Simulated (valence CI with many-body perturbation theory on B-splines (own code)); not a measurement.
## Lv XXXVI: electric-dipole lines

Level of theory: configuration interaction combined with many-body perturbation theory (CI+MBPT): three valence electrons over a frozen Dirac-Fock core [Xe] 4f14 5d10, a basis of 7 s, 7 p, 7 d, 7 f, 4 g, 2 h functions for each j, with the one-electron correlation potential Σ1 (screened to all orders), the two-electron term Σ2, the three-electron term Σ3, Breit, model QED; selected single and double excitations, second order for the rest, scaled by the run's own slope (own B-spline code, finite nucleus).

No measured spectrum was set against this ion. As an estimate, large intervals hold to a few tenths of a per cent, small ones and those within an open d or f shell to about a per cent. Excitations out of the core, of the other parity, are not computed and may begin above about 176 eV (a cautious bound); beyond it only levels of the ground parity were kept, without lifetimes. The start configuration was taken from a lighter ion of the sequence.

Lines 151 to 200 of 591 in falling wavelength, among levels below 1422900 cm⁻¹, chosen from the strongest by gf and those to the six lowest levels. Wavelengths and rates use the calculated energies. Electric multipoles are in the length gauge, E1 and E2 with the static RPA response of the core. Weak lines are less certain than strong ones. Lines between different terms over intervals too small for the method are left out, as are lines whose strength nearly cancels.

Levels are named by their leading jj configuration (3d3/2^4 stands for four electrons in 3d with j = 3/2), which in mixed levels can hold well under half, so a name can repeat and another be missing. Letters in brackets count levels of one name in rising energy.

| λ vac (Å) | Upper | Lower | A (s⁻¹) | S (a.u.) |
| --- | --- | --- | --- | --- |
| 216.0 | (5f7/2^2 6p1/2) J=7/2 | (5f7/2^2 6s) J=9/2 | 1.67e+10 | 6.64e-01 |
| 215.9 | (5f5/2 5f7/2 6p1/2) J=5/2 [a] | (5f5/2 5f7/2 6s) J=7/2 [a] | 1.03e+10 | 3.08e-01 |
| 215.9 | (5f7/2^2 6p1/2) J=3/2 | (5f7/2^2 6s) J=5/2 | 1.84e+10 | 3.65e-01 |
| 215.8 | (5f5/2^2 6p1/2) J=7/2 | (5f5/2^2 6s) J=9/2 | 1.59e+10 | 6.32e-01 |
| 215.3 | (5f5/2 5f7/2 6p1/2) J=5/2 [b] | (5f5/2 5f7/2 6s) J=5/2 [b] | 9.54e+09 | 2.82e-01 |
| 215.3 | (5f5/2 5f7/2 6p1/2) J=5/2 [b] | (5f5/2 5f7/2 6s) J=3/2 [a] | 6.98e+09 | 2.06e-01 |
| 215.1 | (5f7/2^2 6s) J=1/2 | (5f5/2^3) J=3/2 | 1.58e+01 | 1.55e-10 |
| 214.4 | (5f5/2 5f7/2 6p1/2) J=7/2 [b] | (5f5/2 5f7/2 6s) J=5/2 [a] | 5.47e+09 | 2.13e-01 |
| 214.3 | (5f5/2 5f7/2 6p1/2) J=11/2 [b] | (5f5/2 5f7/2 6s) J=13/2 | 1.55e+10 | 9.01e-01 |
| 214.2 | (5f5/2 5f7/2 6p1/2) J=7/2 [b] | (5f5/2 5f7/2 6s) J=9/2 [b] | 5.67e+09 | 2.20e-01 |
| 214.2 | (5f7/2^2 6p1/2) J=5/2 | (5f7/2^2 6s) J=5/2 | 1.02e+10 | 2.98e-01 |
| 214.2 | (5f5/2 5f7/2 6p1/2) J=3/2 [b] | (5f5/2 5f7/2 6s) J=3/2 [b] | 9.25e+09 | 1.79e-01 |
| 213.4 | (5f5/2^2 6p1/2) J=3/2 | (5f5/2^2 6s) J=3/2 | 4.32e+09 | 8.29e-02 |
| 212.7 | (5f7/2^2 6p1/2) J=9/2 | (5f7/2^2 6s) J=9/2 | 9.36e+09 | 4.45e-01 |
| 212.7 | (5f5/2 5f7/2 6p1/2) J=9/2 [b] | (5f5/2 5f7/2 6s) J=7/2 [a] | 3.21e+09 | 1.53e-01 |
| 211.9 | (5f7/2^2 6p1/2) J=13/2 | (5f7/2^2 6s) J=13/2 | 9.55e+09 | 6.27e-01 |
| 211.2 | (5f5/2 5f7/2 6p1/2) J=9/2 [b] | (5f5/2 5f7/2 6s) J=9/2 [a] | 9.75e+07 | 4.53e-03 |
| 210.9 | (5f5/2^2 6p1/2) J=7/2 | (5f5/2^2 6s) J=7/2 | 6.63e+09 | 2.46e-01 |
| 210.7 | (5f5/2 6p1/2^2) J=5/2 | (5f5/2 6s 6p1/2) J=5/2 [b] | 1.65e+10 | 4.58e-01 |
| 210.7 | (5f5/2 5f7/2 6p1/2) J=3/2 [a] | (5f5/2 5f7/2 6s) J=5/2 [a] | 1.65e+09 | 3.04e-02 |
| 210.4 | (5f5/2 6p1/2^2) J=5/2 | (5f5/2 6s 6p1/2) J=3/2 | 1.09e+10 | 3.00e-01 |
| 210.2 | (5f5/2 5f7/2 6p1/2) J=7/2 [b] | (5f5/2 5f7/2 6s) J=7/2 [a] | 6.88e+08 | 2.52e-02 |
| 210.1 | (5f5/2 5f7/2 6p1/2) J=9/2 [b] | (5f5/2 5f7/2 6s) J=11/2 [a] | 5.35e+09 | 2.45e-01 |
| 208.8 | (5f5/2 5f7/2 6p1/2) J=7/2 [b] | (5f5/2 5f7/2 6s) J=9/2 [a] | 3.48e+09 | 1.25e-01 |
| 208.8 | (5f7/2 6p1/2^2) J=7/2 | (5f7/2 6s 6p1/2) J=7/2 [b] | 1.75e+10 | 6.29e-01 |
| 208.5 | (5f7/2 6p1/2^2) J=7/2 | (5f7/2 6s 6p1/2) J=5/2 | 1.21e+10 | 4.33e-01 |
| 208.2 | (5f5/2 5f7/2 6p1/2) J=3/2 [b] | (5f5/2 5f7/2 6s) J=5/2 [b] | 2.40e+09 | 4.28e-02 |
| 208.1 | (5f5/2 5f7/2 6p1/2) J=3/2 [b] | (5f5/2 5f7/2 6s) J=3/2 [a] | 2.71e+09 | 4.82e-02 |
| 208.0 | (5f5/2 5f7/2 6p1/2) J=5/2 [b] | (5f5/2 5f7/2 6s) J=7/2 [b] | 4.06e+08 | 1.08e-02 |
| 207.2 | (5f5/2 6p1/2^2) J=5/2 | (5f5/2 6s 6p1/2) J=7/2 | 2.34e+10 | 6.16e-01 |
| 207.1 | (5f7/2^2 6p1/2) J=5/2 | (5f7/2^2 6s) J=7/2 | 4.34e+07 | 1.14e-03 |
| 206.4 | (5f7/2 6p1/2^2) J=7/2 | (5f7/2 6s 6p1/2) J=9/2 | 2.25e+10 | 7.80e-01 |
| 205.8 | (5f5/2 5f7/2 6p1/2) J=5/2 [b] | (5f5/2 5f7/2 6s) J=5/2 [a] | 2.50e+08 | 6.45e-03 |
| 205.8 | (5f5/2 5f7/2 6p1/2) J=11/2 [b] | (5f5/2 5f7/2 6s) J=9/2 [b] | 5.54e+07 | 2.86e-03 |
| 202.8 | (5f5/2 5f7/2 6p1/2) J=13/2 | (5f5/2 5f7/2 6s) J=11/2 [a] | 4.00e+08 | 2.30e-02 |
| 201.9 | (5f5/2 5f7/2 6p1/2) J=5/2 [b] | (5f5/2 5f7/2 6s) J=7/2 [a] | 1.65e+09 | 4.03e-02 |
| 200.8 | (5f5/2 5f7/2 6p1/2) J=11/2 [b] | (5f5/2 5f7/2 6s) J=9/2 [a] | 2.39e+08 | 1.15e-02 |
| 199.3 | (5f5/2 5f7/2 6p1/2) J=3/2 [b] | (5f5/2 5f7/2 6s) J=5/2 [a] | 5.79e+08 | 9.05e-03 |
| 196.8 | (5f7/2 6s 6p1/2) J=7/2 [a] | (5f5/2 6s^2) J=5/2 | 7.30e+07 | 2.20e-03 |
| 195.4 | (5f5/2 6p1/2^2) J=5/2 | (5f5/2 6s 6p1/2) J=5/2 [a] | 2.04e+09 | 4.52e-02 |
| 194.8 | (5f7/2 6p1/2^2) J=7/2 | (5f7/2 6s 6p1/2) J=7/2 [a] | 1.49e+09 | 4.36e-02 |
| 191.3 | (5f7/2^2 6p1/2) J=11/2 | (5f5/2 5f7/2 6s) J=11/2 [b] | 1.55e+08 | 6.43e-03 |
| 188.6 | (5f7/2^2 6p1/2) J=11/2 | (5f5/2 5f7/2 6s) J=13/2 | 6.20e+07 | 2.46e-03 |
| 188.2 | (5f5/2 5f7/2 6p1/2) J=7/2 [a] | (5f5/2^2 6s) J=5/2 | 2.15e+08 | 5.67e-03 |
| 188.0 | (5f7/2^2 6p1/2) J=13/2 | (5f5/2 5f7/2 6s) J=11/2 [b] | 8.11e+07 | 3.72e-03 |
| 186.5 | (5f5/2 5f7/2 6p1/2) J=5/2 [a] | (5f5/2^2 6s) J=5/2 | 9.01e+07 | 1.73e-03 |
| 185.6 | (5f5/2 5f7/2 6p1/2) J=3/2 [b] | (5f5/2^2 6s) J=1/2 | 2.74e+08 | 3.46e-03 |
| 185.4 | (5f7/2^2 6p1/2) J=13/2 | (5f5/2 5f7/2 6s) J=13/2 | 1.27e+08 | 5.61e-03 |
| 184.5 | (5f7/2 6s 6p1/2) J=5/2 | (5f5/2 6s^2) J=5/2 | 1.11e+08 | 2.07e-03 |
| 184.3 | (5f7/2 6s 6p1/2) J=7/2 [b] | (5f5/2 6s^2) J=5/2 | 1.41e+08 | 3.49e-03 |

Time and hardware: the run behind this took 1.8 min (wall time) on one thread of Intel Xeon at 2.3 GHz. The host was shared, so the time is rough.
